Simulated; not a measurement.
Calculated with an electronic-structure code (gas phase, PBE0-D4/def2-TZVP geometries, no zero-point term in ΔE). CBS: MP2 limit from def2 TZ/QZ plus the TZ coupled-cluster correction, frozen cores. Functionals use def2-TZVPP. B3LYP here is the variant with VWN-RPA as its local correlation; programs differ in this. def2 core potentials past Kr. For Ga, Te outer-core shells are correlated without core-valence functions, which leaves a few kJ/mol of doubt a bond. Scalar relativity is left out up to krypton. One conformer a species, not always the lowest.

`NC([TeH])[SiH2]F` + `[OH][GaH][F]` → `[OH][GaH][SiH2]F` + `NC(F)[TeH]`  (redistribution)

| level | ΔE (kcal/mol) | difference from CCSD(T)/CBS |
| --- | --- | --- |
| r2SCAN-D4 | 37.3 | -2.4 |
| PBE0-D4 | 35.6 | -4.1 |
| B3LYP-D4 | 36.4 | -3.3 |
| ωB97X-V | 36.2 | -3.5 |
| ωB97M-V | 37.4 | -2.3 |
| B2PLYP | 38.4 | -1.3 |
| PBE | 33.1 | -6.6 |
| PBE0 | 34.6 | -5.1 |
| B3LYP | 34.6 | -5.1 |
| MP2/def2-TZVPP | 44.3 | 4.6 |
| CCSD(T)/def2-TZVPP | 39.7 | 0.0 |
| HF/def2-QZVPP | 37.8 | -1.9 |
| MP2/def2-QZVPP | 44.5 | 4.8 |
| SCS-MP2/def2-QZVPP | 42.7 | 3.0 |
| HF/CBS(def2) | 37.9 | -1.8 |
| MP2/CBS(def2) | 44.2 | 4.5 |
| CCSD(T)/CBS | 39.7 | 0 |

Largest T1 diagnostic among the species: 0.015.

The D4 term adds +1.8 kcal/mol with B3LYP and +1.0 kcal/mol with PBE0; it sums over pairs of atoms, weighted by their polarisabilities, and B3LYP, whose exchange is more repulsive, gets the larger term. In def2-TZVPP, CCSD(T) changes the Hartree–Fock value by +2.5 kcal/mol (the triples alone add +0.5 kcal/mol) and MP2 changes it by +7.1 kcal/mol.

CCSD(T)/CBS has its own doubt, a few kJ/mol and more with outer-core shells, so smaller differences from it don't rank the levels.

Wall times of runs on species here (5 to 11 atoms): PBE0-D4/def2-TZVPP single point (4 runs), 1.4 to 7.5 s each on 2 to 4 threads; wB97X-V/def2-TZVPP single point (4 runs), 3.7 to 16 s each on 2 to 4 threads; MP2/def2-QZVPP single point (4 runs), 8.5 to 29 s each on 2 to 4 threads, plus one NVIDIA H100 GPU for one of the runs; PBE0-D4/def2-TZVP vibrational analysis (3 runs), 46 to 91 s each on 2 to 4 threads. They ran on various AMD EPYC and Arm Neoverse processors (where recorded). Some hosts and some GPUs were shared, and the program was a development build.
